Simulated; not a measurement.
The input:
Input:
```yaml
crystal:
  periodic: [false, false, false]
  atoms:
    - {symbol: P, position_ang: [-0.00000000, -0.00000000, -0.96048449]}
    - {symbol: P, position_ang: [0.00000000, 0.00000000, 0.96048449]}
basis:
  gaussian:
    orbitals: def2-SVPD
magnetization: {spin_polarized: false}
correlation: {method: ccsd_t, electrons: outside_noble_gas}
accuracy: high
```

Task: What does this run give for the MP2 correlation energy, total energy, coupled-cluster correlation energy (without the perturbative part), T1 diagnostic, number of basis functions?

Result: 
| Property | Result |
|---|---|
| MP2 correlation energy | -0.2386 Eh |
| total energy | -681.5206 Eh |
| coupled-cluster correlation energy (without the perturbative part) | -0.2560 Eh |
| T1 diagnostic | 0.017 |
| number of basis functions | 48 |
